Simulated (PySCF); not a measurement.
C6H6Cl2Si.
Cartesian coordinates in Å at the GFN2-xTB level; atoms count from 1:
```xyz
15
C6H6Cl2Si angstrom
C     -2.393   -1.134   -0.774
C     -1.179   -0.740   -0.425
C      0.164   -1.327   -0.408
C      0.742   -0.198    0.090
Si     2.475    0.309    0.565
Cl     3.024    1.918   -0.530
Cl     3.725   -1.231    0.183
C     -0.565    0.507    0.120
C     -0.983    1.708    0.472
H     -2.574   -2.123   -1.160
H     -3.243   -0.480   -0.686
H      0.544   -2.291   -0.689
H      2.577    0.651    1.979
H     -2.019    1.990    0.393
H     -0.299    2.451    0.846
```

Method: TDDFT PBE0/def2-SVPD, vertical, gas phase, core orbitals frozen in the response in PySCF 2.14.0, density-fitted response routines.

Transition dipole moments from the ground state, in atomic units and in the frame of the coordinates above (overall signs are arbitrary), for the states with f of 0.002 or more among the lowest 8:

| state | E (eV) | μx | μy | μz |
| --- | --- | --- | --- | --- |
| S1 | 4.512 | -0.437 | -0.463 | -0.207 |
| S2 | 4.884 | 0.943 | 0.480 | 0.282 |
| S3 | 5.739 | -0.108 | -0.063 | 0.093 |
| S4 | 5.869 | 1.879 | 0.078 | 0.267 |
| S5 | 6.155 | -0.078 | -0.056 | -0.130 |
| S6 | 6.365 | -0.029 | 1.548 | 0.563 |
| S8 | 6.666 | -0.196 | 0.123 | -0.179 |

(1) What oscillator strength does each state have?

(2) What angle do the transition dipoles of S6 and S8 make?

(3) How is the summed strength of these states shared among x, y and z?

(4) What peak molar absorption coefficient would the strongest computed level give as a lone Gaussian band 0.5 eV wide at half height?

Answers

(1) f = (2/3) ΔE |μ|² with ΔE in hartree (27.2114 eV).

```tsv
state	|μ|² (au)	|μ| (D)	f
S1	0.448	1.70	0.050
S2	1.199	2.78	0.143
S3	0.024	0.40	0.003
S4	3.610	4.83	0.519
S5	0.026	0.41	0.004
S6	2.714	4.19	0.423
S8	0.085	0.74	0.014
```

(2) |cos θ| = |μa·μb| / (|μa| |μb|) = 0.20, so θ ≈ 79° (taken between 0 and 90°, since the signs are arbitrary).

(3) (2/3) Σ ΔE μα² gives 0.644 for x, 0.429 for y and 0.083 for z, 1.157 in all.

(4) ε(max) = 2.175×10⁸ f / FWHM, with the width in cm⁻¹. S4: 2.175×10⁸ × 0.5191 / 4033 ≈ 28000 L mol⁻¹ cm⁻¹.

One conformer stands for the species.

Cost: the TDDFT PBE0/def2-SVPD run behind this (15 atoms in its input) took 41 s of wall time on one thread of Intel Xeon 6975P-C, with a peak memory of 0.96 GiB. The host was shared with other jobs, which can slow a run.
